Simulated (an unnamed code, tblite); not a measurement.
Cost and result up the ladder for W(NEt)Me4 (C₆H₁₇NW) (25 atoms). Total charge 0; singlet. Geometry: PBE0-D4/def2-SVP.

```xyz
25

W     0.585   -0.415    0.262
N    -0.839   -0.546   -0.709
C    -2.036   -0.543   -1.473
C    -2.701    0.826   -1.474
H    -1.805   -0.851   -2.509
H    -2.731   -1.301   -1.068
H    -3.624    0.803   -2.073
H    -2.957    1.133   -0.450
H    -2.026    1.584   -1.898
C     1.348    1.571   -0.273
H     0.619    2.385   -0.159
H     1.721    1.578   -1.309
H     2.202    1.794    0.391
C     2.333   -0.949   -0.845
H     2.349   -0.654   -1.904
H     2.290   -2.061   -0.817
H     3.277   -0.626   -0.376
C     0.649   -1.801    1.895
H     1.395   -1.540    2.664
H     0.963   -2.755    1.419
H    -0.312   -1.992    2.393
C    -0.095    0.924    1.849
H    -0.558    1.856    1.501
H     0.770    1.193    2.481
H    -0.821    0.389    2.482
```

The unnamed code on 2 threads of AMD EPYC 7R13 on a shared host and a share (18 GiB) of an NVIDIA H100 80GB HBM3; xTB runs through tblite. Times are rough, summed over both states, and most runs start from the orbitals of an earlier one. PBE0-D4/def2-TZVP serves as the yardstick here, not as an exact answer. The other state is a doublet.

In the def2 sets W takes a core potential; there is no spin–orbit coupling. The xTB rows come from tblite.

Raw xTB energies of ions are shifted by several eV.

```tsv
level	functions	wall time	vertical IE (eV)	difference from PBE0-D4/def2-TZVP (eV)
GFN2-xTB	54	–	11.77	3.53
GFN1-xTB	71	–	12.85	4.61
PBE-D4/def2-TZVP	359	5 s	7.87	-0.37
r2SCAN-D4/def2-TZVP	359	6.8 s	7.97	-0.28
PBE0-D4/def2-TZVP	359	7.5 s	8.24	0.00
```
